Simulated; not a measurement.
Results of a calculation; reference values are marked as such.
Effect of the nuclear size on the californium ion Cf82+, [Ne] 3s2 3p4. Code: a radial shooting solver on a logarithmic mesh with Libxc functionals. Model: Dirac Kohn-Sham, relativistic LDA (MacDonald-Vosko exchange, VWN5 correlation), spin-unpolarised, spherical densities, finite nucleus; open shells are shared between the two j in proportion to 2j + 1; Fermi nuclear charge, rms radius 5.84 fm. The rms radius is varied about that value; shifts are against it.

rms radius (fm)  total energy shift (eV)  density at nucleus (e/bohr^3)  1s1/2 shift (meV)  2s1/2 shift (meV)  2p1/2 shift (meV)  3s1/2 shift (meV)  3p1/2 shift (meV)  3p3/2 shift (meV)  4s1/2 (empty) shift (meV)
5.0838                              -155                      1.096e+07             -59100             -10800               -986              -2970               -330               93.2                      -1160
5.487                              -73.9                      1.043e+07             -28100              -5150               -469              -1410               -157               44.3                       -552
5.8435                                 0                          1e+07              0.000              0.000              0.000              0.000              0.000              0.000                      0.000
6.1357                              61.7                      9.688e+06              23500               4300                393               1180                131              -37.0                        461
6.5973                               161                      9.235e+06              61400              11200               1030               3080                344              -96.7                       1210

Slopes of the eigenvalues against <r^2> in GHz/fm^2, as finite differences over the two radii next to the reference (eigenvalue slopes, not the field-shift constants of lines): 1s1/2 1650000, 2s1/2 303000, 2p1/2 27700, 3s1/2 82900, 3p1/2 9250, 3p3/2 -2610, 4s1/2 (empty) 32500.

Time and hardware: 5 timed runs behind this took 0.08 s of wall time each, on one thread (processor not recorded).
